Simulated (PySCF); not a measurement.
The vertical singlet excitations below were computed for one of the candidates. Level of theory: TDDFT CAM-B3LYP/def2-SVPD, vertical, gas phase, core orbitals frozen in the response (PySCF). Geometries: GFN2-xTB, one conformer each.

```csv
state,ν̃ (cm⁻¹),f,"main configurations (H = HOMO, L = LUMO)"
S1,43970,0.0015,H-1→L (91%)
S2,48300,0.178,H→L (96%)
S3,50470,0.0071,H→L+1 (92%)
S4,55030,0.035,"H→L+2 (82%), H→L+4 (11%)"
S5,57990,0.0014,"H→L+3 (51%), H→L+4 (26%), H→L+6 (10%)"
S6,60060,0.021,"H-1→L+1 (56%), H-1→L+2 (22%), H-2→L (14%)"
S7,61070,0.017,"H→L+4 (51%), H→L+3 (29%)"
S8,61810,0.050,"H→L+5 (54%), H-2→L (31%)"
```

Triplets computed (Tamm–Dancoff): 4.19, 4.94, 5.62 eV.

Orbital energies (eV): HOMO-3 -11.68, HOMO-2 -9.93, HOMO-1 -9.26, HOMO -7.96, LUMO 0.92, LUMO+1 1.06, LUMO+2 1.49.

Question: Which structure fits? All have the formula C4H7NO2.
A. `COC(C#N)OC`
B. `O=CNC(OC)=C`
C. `C=NCOC(C)=O`

Answer: B. Its S1 lies at 5.45 eV; the nearest of the others has S1 at 5.18 eV. S1 is HOMO-1→LUMO (91%). Löwdin shares by element: HOMO carbon 59% or more, nitrogen 13%, oxygen 11% or more (atoms not listed hold the other 18%); LUMO carbon 40% or more, oxygen 23% or more, nitrogen 11% (atoms not listed hold the other 26%). At the same level the other candidates give, for their lowest levels:
- `COC(C#N)OC`: 7.58 eV (f 0.005); 7.67 eV (f 0.018); 7.74 eV (f 0.005); 7.89 eV (f 0.002); 8.09 eV (f 0.004); T1 6.40 eV; HOMO -10.04, LUMO 0.93 eV
- `C=NCOC(C)=O`: 5.18 eV (f 0.002); 5.95 eV (f 0.001); 7.46 eV (f 0.027); 7.57 eV (f 0.012); 7.69 eV (f 0.016); T1 4.36 eV; HOMO -9.16, LUMO 0.63 eV

Shape of the structure used: `[CH2:1]=[C:2]([NH:3][CH:4]=[O:5])[O:6][CH3:7]`: C1–C2–N3–C4 0°, C2–N3–C4–O5 0°, C1–C2–O6–C7 0°.

Cost: 3 timed runs behind this (TDDFT CAM-B3LYP/def2-SVPD; inputs of 14 atoms) took 69 to 85 s of wall time each, on one thread of Arm Neoverse N1 or Intel Xeon at 2.7 GHz. The hosts were shared with other jobs, which can slow a run.
